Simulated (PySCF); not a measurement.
Species: C18Li (charge +1) with the pieces (SMILES) [Li+] and c1c#cc#cc#cc#cc#cc#cc#cc#cc#1, charge 1, multiplicity 1, gas phase. The Li⁺ sits inside the flat ring, off centre. In this B3LYP geometry the C–C bonds are all practically equal (cumulenic), unlike the alternating bonds of the SMILES and of C18 as observed; the values below are for this geometry. Level: PBE-D3(BJ)/def2-SVP // B3LYP-D3(BJ)/def2-SVP (PySCF).  1 Ha = 27.2114 eV.

```json
[
 {"state (all at the geometry of the parent)": "parent, N electrons", "total energy (Ha)": "-691.38972"},
 {"state (all at the geometry of the parent)": "N − 1 electrons", "total energy (Ha)": "-690.96346"},
 {"state (all at the geometry of the parent)": "N + 1 electrons", "total energy (Ha)": "-691.59634"}
]
```

The Kohn–Sham HOMO–LUMO gap of the parent is 2.24 eV, and the atom farthest from the centroid lies 3.8 Å from it.

Task: Work out the vertical ionisation energy, the vertical electron affinity and the fundamental gap. Read what the fundamental gap exceeds the Kohn–Sham gap by as a charging energy e²/C, and give C and the radius of a conducting sphere of that capacitance.

Result: IE = E(N − 1) − E(N) = 0.42626 Ha = 11.60 eV. EA = E(N) − E(N + 1) = 0.20662 Ha = 5.62 eV. Both are measured against an electron at rest far away. Fundamental gap IE − EA = 5.98 eV. Charging energy U = 5.98 − 2.24 = 3.74 eV. C = e²/U = 0.1602 aF·eV / 3.74 eV = 0.043 aF. A sphere has C = 4πε₀R, so R = 14.40 eV·Å / U = 3.9 Å, against 3.8 Å to the farthest nucleus. The reading is a model: it holds as far as a semilocal functional adds the electron as a classical charge, and a dielectric around the species lowers U.
